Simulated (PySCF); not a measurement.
Species: C3H12O2Si3.
Numbering: `[CH3:1][C@@H:2]1[CH2:3][SiH2:4][O:5][Si@@H:6]1[O:7][SiH3:8]` (hydrogens: H9, H10, H11 on C1; H12 on C2; H13, H14 on C3; H15, H16 on Si4; H17 on Si6; H18, H19, H20 on Si8)

A GFN2-xTB structure was refined with PBE0-D3(BJ)/def2-SVP geometry optimisation, gas phase in PySCF. Its GFN2-xTB values:

```json
{"coordinate": "C1–C2", "GFN2-xTB": "1.529 Å"}
{"coordinate": "C1–H9", "GFN2-xTB": "1.088 Å"}
{"coordinate": "C2–C3", "GFN2-xTB": "1.540 Å"}
{"coordinate": "C2–Si6", "GFN2-xTB": "1.911 Å"}
{"coordinate": "C2–H12", "GFN2-xTB": "1.094 Å"}
{"coordinate": "C3–Si4", "GFN2-xTB": "1.906 Å"}
{"coordinate": "C3–H13", "GFN2-xTB": "1.091 Å"}
{"coordinate": "C3–H14", "GFN2-xTB": "1.093 Å"}
{"coordinate": "Si4–O5", "GFN2-xTB": "1.641 Å"}
{"coordinate": "Si4–H15", "GFN2-xTB": "1.458 Å"}
{"coordinate": "Si4–H16", "GFN2-xTB": "1.461 Å"}
{"coordinate": "O5–Si6", "GFN2-xTB": "1.633 Å"}
{"coordinate": "Si6–O7", "GFN2-xTB": "1.612 Å"}
{"coordinate": "Si6–H17", "GFN2-xTB": "1.454 Å"}
{"coordinate": "O7–Si8", "GFN2-xTB": "1.624 Å"}
{"coordinate": "Si8–H18", "GFN2-xTB": "1.461 Å"}
{"coordinate": "C1–C2–C3", "GFN2-xTB": "110.4°"}
{"coordinate": "C1–C2–Si6", "GFN2-xTB": "111.3°"}
{"coordinate": "C2–Si6–O5", "GFN2-xTB": "99.3°"}
{"coordinate": "C2–Si6–O7", "GFN2-xTB": "113.8°"}
{"coordinate": "C3–Si4–O5", "GFN2-xTB": "98.5°"}
{"coordinate": "Si4–O5–Si6", "GFN2-xTB": "118.9°"}
{"coordinate": "O5–Si6–O7", "GFN2-xTB": "110.6°"}
{"coordinate": "Si6–O7–Si8", "GFN2-xTB": "150.7°"}
{"coordinate": "C2–C3–Si4–O5", "GFN2-xTB": "-26°"}
{"coordinate": "C3–Si4–O5–Si6", "GFN2-xTB": "7°"}
{"coordinate": "Si4–O5–Si6–O7", "GFN2-xTB": "130°"}
{"coordinate": "O5–Si6–O7–Si8", "GFN2-xTB": "-17°"}
```

**Question.** How do these coordinates change at the PBE0-D3(BJ)/def2-SVP level?

**Answer.** 
```
   coordinate  PBE0-D3(BJ)/def2-SVP (Å or °)  change
       O5–Si6                          1.676  +0.043
       Si4–O5                          1.683  +0.042
       Si6–O7                          1.652  +0.040
       O7–Si8                          1.663  +0.039
      Si6–H17                          1.487  +0.033
      Si4–H15                          1.491  +0.033
      Si4–H16                          1.494  +0.033
      Si8–H18                          1.490  +0.029
       C2–Si6                          1.898  -0.013
       C3–H13                          1.103  +0.012
        C1–H9                          1.100  +0.012
       C3–H14                          1.104  +0.011
       C3–Si4                          1.896  -0.010
       C2–H12                          1.104  +0.010
        C2–C3                          1.549  +0.009
        C1–C2                          1.530  +0.001
   Si6–O7–Si8                          139.4   -11.3
   Si4–O5–Si6                          115.2    -3.7
    C2–Si6–O5                          100.9    +1.6
    C2–Si6–O7                          112.3    -1.5
     C1–C2–C3                          111.9    +1.5
    C3–Si4–O5                           99.5    +1.0
    O5–Si6–O7                          109.6    -1.0
    C1–C2–Si6                          110.3    -1.0
O5–Si6–O7–Si8                             -3     +14
 C2–C3–Si4–O5                            -29      -3
Si4–O5–Si6–O7                            127      -3
C3–Si4–O5–Si6                             10      +3
```

The energy falls by 6.7 kcal/mol over 13 energy and gradient evaluations, the largest force component goes from 0.0226 to 3.7e-04 Eh/bohr, and the atoms move by 0.270 Å rms after alignment. Among the bonds, Si4–O5 and O5–Si6 change most and about equally (+0.042 to +0.043 Å). Bonds longer at the end by more than 0.005 Å: 17 of 20; shorter: 2. Among the dihedrals that turn most is C2–Si6–O7–Si8, from 93° to 108°. Rotational constants go from 2032, 813.8, 711.2 to 1951, 831.7, 722.8 MHz.

The run used 184 basis functions and 83 SCF cycles in all.

No frequency check. The numbers are those of one conformer.

Timing: the PBE0-D3(BJ)/def2-SVP geometry optimisation behind this (20 atoms in its input) took 8.8 min of wall time on one thread (processor not recorded).
